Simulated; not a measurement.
Reaction (formal hydrolysis of the Si–F bond): `C#C[SiH](F)F` + H₂O → `C#C[SiH](O)F` + H–F

Calculated with an electronic-structure code (gas phase, PBE0-D4/def2-TZVP geometries, no zero-point term in ΔE). CCSD(T)/CBS adds triple-zeta CCSD(T) − MP2 to the extrapolated MP2 energy (def2 sets, frozen cores). This one scheme is used for every species. Each species was taken in one conformer, which may not be the lowest.

```tsv
species	CCSD/def2-SVP energy (Eh)
`C#C[SiH](F)F`	-565.19963
H₂O	-76.17170
`C#C[SiH](O)F`	-541.22047
H–F	-100.13731
```

Work out ΔE.

ΔE = (-541.22047) + (-100.13731) − (-565.19963) − (-76.17170) = 0.01355 Eh = +35.6 kJ/mol. CCSD(T)/CBS gives +37.4 kJ/mol.

Largest T1 diagnostic among the species: 0.013.

In def2-TZVPP, CCSD(T) changes the Hartree–Fock value by −6.1 kJ/mol (the triples alone add −1.1 kJ/mol) and MP2 changes it by −7.6 kJ/mol. Leaving LDA and LC-ωPBE aside and taking each functional with its dispersion term where it has one, the values, not all of them listed here, spread over 7.8 kJ/mol, from revPBE-D4 to B97M-V. LDA lies −5.1 kJ/mol from PBE without D4.

Wall times of runs on species here (2 to 8 atoms): CCSD(T)/def2-SVP single point (4 runs), 0.15 to 4.5 s each; PBE0-D4/def2-TZVP vibrational analysis (4 runs), 0.8 s to 2.5 min each. They ran on 2 threads of Arm Neoverse V1 (where recorded). Some hosts were shared with other jobs. The program was a development build.
